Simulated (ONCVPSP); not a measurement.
# What the settings do to the ONCV potential of astatine

Base potential:

astatine, optimised norm-conserving Vanderbilt (ONCV), made with ONCVPSP 4.0.1 (PBE, scalar-relativistic). Core [Kr] 4d10 4f14, reference 5s2 5p6 5d10 6s1.5 6p5.5. Waves: 5s+6s: rc 1.20 bohr, ncon 3, nbas 6, qcut 11 1/bohr, 2 projectors; 5p+6p: rc 1.40 bohr, ncon 5, nbas 10, qcut 12.5 1/bohr, 2 projectors; 5d: rc 1.55 bohr, ncon 4, nbas 9, qcut 12 1/bohr, 2 projectors, debl 2.8 Ha. Local part: polynomial inside 1.05 bohr (lpopt 5, dvloc0 0 Ha). Core correction: Teter function, fcfact 4.75, rcfact 1.2.

Cutoffs, loose and tight: the cutoffs (Ha) at which the residual kinetic energy of the hardest occupied pseudo-wave falls to 1 and 0.1 mHa per electron. They do not see the model core or the augmentation charge, which bear on the density cutoff. Test errors are all-electron minus pseudo excitation energies from the reference, over the configurations 5s2 5p6 5d10 6s2 6p5; 5s2 5p6 5d10 6s2 6p4; 5s2 5p6 5d10 6s2 6p3; 5s2 5p6 5d9 6s2 6p5. A dash means not determined; rows that change the core or the reference have their own tests.

```csv
change,outcome,"cutoff, loose","cutoff, tight",bound ghosts,GHOST(+) flags above zero,largest test error (meV)
base,generated,53 Ha,61 Ha,none,s,-30
"d: rc 1.04; local potential polynomial inside 1.04 bohr (lpopt 5, dvloc0 0 Ha)",generated,53 Ha,61 Ha,none,s,-22
d: rc 1.22,generated,53 Ha,61 Ha,none,s,-23
d: rc 1.4,generated,53 Ha,61 Ha,none,s,-26
d: rc 1.54,generated,53 Ha,61 Ha,none,s,-30
d: rc 1.72,generated,53 Ha,61 Ha,none,s,-32
d: rc 2.1,generated,53 Ha,61 Ha,none,s,-106
d: rc 2.24,generated,53 Ha,61 Ha,none,s,-737
```

(1) What comes out with this change to the base: d: rc 1.92?

Answers

(1) outcome: generated; cutoff, loose: 53 Ha; cutoff, tight: 61 Ha; bound ghosts: none; GHOST(+) flags above zero: s; largest test error (meV): -13.

Reading the sweep of the d radius (base included, trends over the rows without a ghost): The loose cutoff stays near 53 Ha. The median size of the test errors (rows with all tests solved) stays near 8.1 meV.

Timing: 9 timed runs behind this took 4.8 to 4.9 s of wall time each (median 4.9 s), on one thread (processor not recorded).
